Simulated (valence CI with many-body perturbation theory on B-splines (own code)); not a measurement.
The numbers below are computed, except where a source is named.
# A CI+MBPT run for Md⁶⁰⁺

The program does CI of the valence electrons with many-body perturbation theory for a frozen closed Dirac-Fock core.

Command, and the settings that its task file holds:

```sh
python run_cv.py task.json out
```

```
atom Md  Z=101  mass_number=258  rms_radius_fm=5.8921
core [Kr]
valence 4d6
avg = 1
basis = S
breit = 1
cap = 10000
capref = 1200
cscale = 1
de = 0.0
dress = 0
eps = 2e-08
extrap = 1
h = 0.27
hh = 1
l2 = 3
lcore = 6
maxit = 60
n2 = 5
natural = 1
nlev = 20
nno = [3, 3, 3, 3, 1]
nroot = 26
nsp = [3, 3, 2, 2, 0]
pt2 = 1
qed = 1
rpa = 1
s1 = 1
s2 = 1
s3 = 1
screen = 1
tol = 2e-05
whole = 1
```

Q: What became of the run, and why?

A: It gave no result: the electrons of core and valence do not add up to the charge. The program said: "core and valence hold 42 electrons, the ion has 41".
